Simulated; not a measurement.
Computed order of ionisation of cadmium. At each step one electron was removed from each of the four highest sub-shells of the ion before, moves of one valence electron (up to charge 6) and the configuration listed by NIST were tried, and the lowest configuration was kept. Code: a radial shooting solver on a logarithmic mesh with Libxc functionals. Model: scalar-relativistic Kohn-Sham, r2SCAN, spin-polarised, spherical densities, finite nucleus; meta-GGA in the generalised Kohn-Sham scheme; Fermi nuclear charge, rms radius of each element as measured or else 0.836 A^(1/3) + 0.57 fm. Open shells are filled with parallel spins first.

species  lowest configuration found  NIST configuration  margin to the next tried (eV)  IE (eV)  NIST IE (eV)    kind
Cd                    [Kr] 4d10 5s2                same                          3.871    8.856         8.994    exp.
Cd+                   [Kr] 4d10 5s1                same                          5.979   17.115        16.908    exp.
Cd2+                      [Kr] 4d10                same                         10.357   38.073         37.47    exp.
Cd3+                       [Kr] 4d9                same                         14.169   53.527            51  theory
Cd4+                       [Kr] 4d8                same                         18.123   70.016            68  theory
Cd5+                       [Kr] 4d7                same                         22.132   87.357            87  theory
Cd6+                       [Kr] 4d6                same                         26.070   105.36           105  theory
Cd7+                       [Kr] 4d5                same                         62.598   132.17           130  theory
Cd8+                       [Kr] 4d4                same                         55.630   152.73           150  theory
Cd9+                       [Kr] 4d3                same                         57.817   173.91           173  theory
Cd10+                      [Kr] 4d2                same                         60.166   195.65           195  theory
Cd11+                      [Kr] 4d1                same                         62.714   217.85           218  theory
Cd12+                          [Kr]                same                         65.527   309.10           305  theory
Cd13+             [Ar] 3d10 4s2 4p5                same                         44.771   333.70           329  theory

Reference values: NIST Atomic Spectra Database (exp. = measured, semi-emp. = semi-empirical, theory = theoretical value adopted there). Open shells are spherical and high-spin; term and fine-structure splittings are not resolved.

Cost: 15 timed runs behind this took 0.23 to 5.1 s of wall time each (median 0.25 s), on one thread (processor not recorded).
